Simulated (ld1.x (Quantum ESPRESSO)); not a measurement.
## Configuration tests for Ru (Z = 44) (PAW)

```
Element                 : ruthenium
Generator               : ld1.x (Quantum ESPRESSO) 7.5
Type                    : PAW
Functional              : LDA (PZ)
Relativity              : non-relativistic
Frozen core             : [Ar] 3d10
Valence charge          : 16
Reference configuration : 4s2 4p6 4d7 5s0 5p1
Partial waves           : 4s (bound): rcut 1.45, rcutus 1.65 bohr; 5s (bound, empty): rcut 1.45, rcutus 1.65 bohr; 4p (bound): rcut 1.65, rcutus 2.05 bohr; 5p (bound): rcut 1.65, rcutus 2.05 bohr; 4d (bound): rcut 1.20, rcutus 1.60 bohr; 4d channel at 3.75 Ry: rcut 1.20, rcutus 1.60 bohr
Local potential         : all-electron potential smoothed inside 1.50 bohr (lloc = -1)
Core correction         : a·sin(br)/r model core inside 1.50 bohr
Augmentation charge     : GAUSS, radius 1.00 bohr
```

Energies are relative to the spin-unpolarised reference configuration 4s2 4p6 4d7 5s0 5p1; without spin polarisation the order of configurations can differ from experiment. Spin-polarised rows fill each open shell by Hund’s rule, majority spin first.

Its overlap operator is not positive definite in a basis up to 400 Ry (lowest eigenvalue p -0.41), so the file is unfit for use: the generalised eigenproblem breaks down once the basis is large enough, and its test numbers describe a broken file.

| valence configuration | charge | ΔE all-electron (eV) | error AE − PS (meV) |
| --- | --- | --- | --- |
| 4s2 4p6 4d7 5s1 5p0 | 0 | -3.214 | +1.7 |
| 4s2 4p6 4d7 5s0 5p0 | +1 | 3.931 | +4.0 |
| 4s2 4p6 4d6 5s0 5p0 | +2 | 22.617 | +7.8 |
| 4s2 4p6 4d7.5 5s0.5 5p0 | 0 | -3.806 | +3.1 |
| 4s2 4p6 4d6 5s1 5p1 | 0 | 2.853 | +17 |
| 4s2 4p6 4d5 5s0 5p0 | +3 | 53.853 | +68 |
| 4s2 4p6 4d8 5s0 5p0 | 0 | -4.057 | +6.1 |
| 4s2 4p6 4d7 5s0 5p1 (spin-polarised) | 0 | -1.475 | +9.1 |
| 4s2 4p6 4d7 5s1 5p0 (spin-polarised) | 0 | -4.838 | +7.2 |

Levels in the configuration 4s2 4p6 4d6 5s1 5p1:

```tsv
level	all-electron (eV)	pseudo (eV)
4s	-76.476	-76.377
4p	-50.200	-50.093
4d	-9.783	-9.739
5s	-6.034	-6.030
5p	-2.260	-2.266
```

The ghost test of this file was not conclusive.

The run behind this needed 2.3 s (wall time) on one thread (processor not recorded).
